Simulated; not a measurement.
Input:

Input:
```yaml
crystal:
  periodic: [false, false, false]
  atoms:
    - {symbol: Si, position_ang: [-0.00000000, -0.00000000, -1.07550838]}
    - {symbol: C, position_ang: [0.00000000, 0.00000000, 0.61639253]}
    - {symbol: C, position_ang: [0.00000000, 0.00000000, 1.89312701]}
basis:
  gaussian:
    orbitals: def2-TZVP
hamiltonian:
  xc: b3lyp
  dispersion: d3bj
phonons: {temperatures: {t_min: 298.15, t_max: 298.15, t_step: 100}}
```

**Question.** What final total energy does it print?

**Answer.** -365.58336 Eh (B3LYP-D3(BJ)/def2-TZVP). The basis has 99 functions.
